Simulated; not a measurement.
`CC(C)(C)[O][Cu]` and `CC(C)(C)N` differ in one atom or group.

PBE0-D4/def2-TZVP geometries, multiplicity 1. Each molecule was computed in one conformer, which needn't be the lowest.

Scalar relativity is left out up to krypton.

```
                                                                                  property  `CC(C)(C)[O][Cu]`
                                                      HOMO–LUMO gap (PBE0/def2-TZVPP) / eV               3.76
                                                     HOMO energy (ωB97M-V/def2-TZVPP) / eV              -8.62
                                            size of the dipole moment (PBE/def2-TZVPP) / D               2.50
ideal-gas entropy at 298 K and 1 bar (rigid rotor, harmonic PBE0-D4/def2-TZVP) / J/(mol·K)                370
                                        size of the dipole moment (ωB97M-V/def2-TZVPP) / D               3.94
                                          size of the dipole moment (B3LYP/def2-TZVPP) / D               3.23
```

**Question.** What does the change do to each property? (An estimate is asked.)

**Answer.** The calculation gave: 
| property | `CC(C)(C)N` | shift |
| --- | --- | --- |
| HOMO–LUMO gap (PBE0/def2-TZVPP) / eV | 7.69 | 3.93 |
| HOMO energy (ωB97M-V/def2-TZVPP) / eV | -9.26 | -0.64 |
| size of the dipole moment (PBE/def2-TZVPP) / D | 1.11 | -1.39 |
| ideal-gas entropy at 298 K and 1 bar (rigid rotor, harmonic PBE0-D4/def2-TZVP) / J/(mol·K) | 324 | -46 |
| size of the dipole moment (ωB97M-V/def2-TZVPP) / D | 1.19 | -2.75 |
| size of the dipole moment (B3LYP/def2-TZVPP) / D | 1.16 | -2.07 |

With PBE0 the HOMO falls by 0.58 eV and the LUMO rises by 3.35 eV, so the gap widens by about 3.93 eV. PBE moves the HOMO by -0.47 eV and ωB97M-V by -0.64 eV. The zero-point energy changes by 63.6 kJ/mol with +3 modes. Dipoles are sizes alone; their direction can turn. Modes under 60 cm⁻¹, often nearly free rotors, make the harmonic entropy too high.

B3LYP here is the variant with VWN-RPA as its local correlation; programs differ in this.

Positive LUMOs are unbound, so they and the gaps depend on the basis.

Wall times of runs on species here (15 to 16 atoms): PBE0-D4/def2-TZVPP single point (2 runs), 3.9 to 6.5 s each on 2 to 4 threads, plus one NVIDIA H100 GPU for one of the runs; B97M-V/def2-TZVPP single point (2 runs), 4.1 to 14 s each on 2 to 4 threads, plus one NVIDIA H100 GPU for one of the runs; PBE0-D4/def2-TZVP relaxation (2 runs), 12 to 34 s each on 2 to 4 threads, plus one NVIDIA H100 GPU for one of the runs; PBE0-D4/def2-TZVP vibrational analysis (2 runs), 2.9 to 5.1 min each on 2 to 4 threads, plus one NVIDIA H100 GPU for one of the runs. The processor was AMD EPYC 7R13 (where recorded). Some hosts and some GPUs were shared, so the times are rough. The program was a development build.
